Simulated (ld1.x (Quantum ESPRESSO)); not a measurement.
**protactinium (Pa) ultrasoft: all-electron and pseudo phase curves**

Pa (Z = 91), ultrasoft, made with ld1.x (Quantum ESPRESSO) 7.5 (LDA (PZ), fully relativistic). Core [Xe] 4f14 5d10 6s2, reference 5f2 6p6 6d1 7s0 7p0 (charge +2). Waves: 7s (bound, empty): rcut 3.20, rcutus 3.40 bohr; 7s channel at 2.2 Ry: rcut 3.20, rcutus 3.40 bohr; 6p (bound): rcut 2.55, rcutus 3.10 bohr; 7p (bound, empty): rcut 2.55, rcutus 3.10 bohr; 6d (bound): rcut 3.20, rcutus 3.70 bohr; 6d channel at -0.7 Ry: rcut 3.20, rcutus 3.70 bohr; 5f (bound): rcut 1.35, rcutus 1.40 bohr; 5f channel at 3.7 Ry: rcut 1.35, rcutus 1.40 bohr. Local part: all-electron potential smoothed inside 3.10 bohr (lloc = -1). Core correction: Bessel-smoothed model core, default radius (core density twice the valence density). Augmentation charge: PSQ, inside the norm-conserving radii.

Open shells are filled in proportion to 2j + 1 (rel_dist='average').

The phase is arctan(r·u′/u) with u = r·R(r), unwrapped; energies in Ry, scanned from -5 to 5 Ry. A pole is an energy at which the radial function vanishes at the test radius. The pseudo phase is shifted by a multiple of π to meet the all-electron one at the reference energy, and phase errors are pseudo minus all-electron; the curves can meet again beyond the range given. Levels narrower than the energy grid can be missing from the lists of poles. n/a: not evaluated, since a narrow level or a reset projector energy made the automatic matching unsafe.

**Question.** For each channel, where are the poles, and over which energies does the pseudopotential scatter like the atom?

**Answer.**

| channel | radius (bohr) | reference energy (Ry) | poles, all-electron | poles, pseudo | unbroken range about the reference energy with phases within 0.05 rad | phase error 1 Ry above the reference energy (rad) |
| --- | --- | --- | --- | --- | --- | --- |
| s | 3.99 | -1.09 | -0.33, 3.84 | -1.66, -0.32, 3.87 | n/a | n/a |
| p1/2 | 3.99 | -0.81 | -3.04, 0.33, 4.67 | -3.04, 0.39, 3.43 | below 1.4 | +0.008 |
| p3/2 | 3.99 | -0.71 | -2.41, 0.80 | -2.41, 0.09, 4.56 | below -0.7 | -0.182 |
| d3/2 | 3.99 | -1.07 | -0.82, 2.24 | -0.82, 0.53, 4.96 | below 0.0 | -0.026 |
| d5/2 | 3.99 | -1.02 | -0.74, 2.37 | -0.74, 1.19, 3.39 | below 0.4 | -0.002 |
| f5/2 | 3.99 | -1.15 | -1.12, 1.17, 4.78 | -1.12, 1.19, 4.79 | the whole range | +0.018 |
| f7/2 | 3.99 | -1.09 | -1.06, 1.20, 4.83 | -1.06, 1.22, 4.85 | the whole range | +0.021 |

Note: ghost state, extra bound levels that the all-electron valence spectrum of the same l lacks: s at -22.6 eV (p3/2 not tested). A true bound ghost makes a file unfit for plane-wave use. Its overlap operator is not positive definite in a basis up to 400 Ry (lowest eigenvalue p3/2 -17618.48), so the file is unfit for use: the generalised eigenproblem breaks down once the basis is large enough, and its test numbers describe a broken file.

Phases in the p3/2 channel:

```tsv
E (Ry)	all-electron	pseudo
-5.00	1.441	1.442
-4.48	1.431	1.431
-3.96	1.417	1.418
-3.44	1.397	1.399
-2.92	1.358	1.361
-2.40	-1.591	-1.590
-1.88	-1.805	-1.796
-1.36	-1.928	-1.906
-0.84	-2.368	-2.332
-0.32	-4.157	-4.405
0.20	-4.578	-4.756
0.72	-4.700	-4.959
1.24	-4.774	-5.622
1.76	-4.853	-7.340
2.28	-5.005	-7.644
2.80	-5.868	-7.740
3.32	-7.484	-7.790
3.84	-7.703	-7.822
4.36	-7.780	-7.846
4.88	-7.823	-7.866
```

The run behind this took 2.1 s of wall time on one thread (processor not recorded).
